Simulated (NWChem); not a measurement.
System: B2H6; SMILES of its parts B.B

Here is an NWChem input.

```
start job
memory heap 200 mb stack 900 mb global 1100 mb
geometry units angstroms noautoz
  B      0.000000     0.881162     0.000000
  B      0.000000    -0.881162     0.000000
  H      0.000000     0.000000     0.993682
  H      1.051262     1.467041     0.000000
  H     -1.051262     1.467041     0.000000
  H      0.000000     0.000000    -0.993682
  H      1.051262    -1.467041     0.000000
  H     -1.051262    -1.467041     0.000000
end
basis spherical
  * library 6-31+g*
end
dft
  xc m06-2x
  iterations 150
  vectors input atomic output neutral.movecs
end
task dft energy
charge 1
dft
  odft
  mult 2
  vectors input atomic output cation.movecs
end
task dft energy
charge -1
dft
  odft
  mult 2
  vectors input atomic output anion.movecs
end
task dft energy
```

All runs use the structure optimised with PBE0/def2-SVP.

Ions are spin-unrestricted doublets at the neutral geometry; other ion states weren't tried.

Question: What results follow from this input? (M06-2X/6-31+G* (spherical d), vertical spin-unrestricted ions.) Quantities: vertical ionisation energy, ΔSCF (eV); −ε(HOMO) (eV).

Answer: The vertical ionisation energy, ΔSCF (eV) is 12.03. The −ε(HOMO) (eV) is 10.54.
